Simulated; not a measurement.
## Ligand exchange: C4H9Br + NH3 → C4H11N + HBr

Species: C4H9Br `CC(C)(C)Br`, singlet; NH3 `N`, singlet; C4H11N (tert-butylamine) `CC(C)(C)N`, singlet; HBr (hydrogen bromide), singlet. The partners trade Br for NH2: C–Br and H–NH2 bonds give way to C–NH2 and H–Br.

Shapes, held fixed at every level: PBE0-D4/def2-TZVP. Flexible molecules stand in one conformer, not always the lowest. Programs: an electronic-structure code. The zero-point and thermal change to 298 K, harmonic and unscaled (PBE0-D4/def2-TZVP), is -5.7 kJ/mol.

**The experiment to reproduce.** Tabulated heats of formation (Active Thermochemical Tables, CRC Handbook of Chemistry and Physics): C4H9Br -132.4 (CRC); NH3 -45.6 (ATcT); C4H11N -121.0 (CRC); HBr -35.9 (ATcT) kJ/mol, which give ΔH(298 K) = +21.1 kJ/mol.

```csv
level,kind,ΔH (kJ/mol),computed − measured
HF/def2-SVP,Hartree–Fock,-2.3,-23.4
HF/def2-TZVPP,Hartree–Fock,+13.4,-7.7
PBE-D4/def2-TZVPP,GGA,+21.8,+0.7
r2SCAN0-D4/def2-TZVPP,global hybrid,+19.2,-1.9
wB97M-V/def2-TZVPP,range-separated hybrid,+17.9,-3.2
MP2/def2-TZVPP,perturbation theory,+26.9,+5.8
CCSD(T)/def2-SVP,coupled cluster or CI,-4.5,-25.6
CCSD(T)/def2-TZVPP,coupled cluster or CI,+19.5,-1.6
```

Nearest: PBE-D4/def2-TZVPP (+0.7); farthest: CCSD(T)/def2-SVP (-25.6). 6 of 8 levels lie within 10 kJ/mol. The heats of C4H9Br come from older tables and can be uncertain by 10 kJ/mol or more. The wrong sign comes from HF/def2-SVP, CCSD(T)/def2-SVP. Relativity is left out for Br unless named. Correlated rows may include outer-core shells of Br, which these sets cover unevenly.

Run times: 24 timed runs behind this (inputs of 2 to 16 atoms) took 0.45 s to 10 min of wall time each (median 3.9 s), on 2 to 4 threads of AMD EPYC 7R13 (where recorded), plus one NVIDIA H100 GPU for 6 of the runs. Some hosts and some GPUs were shared with other jobs. The program was a development build.
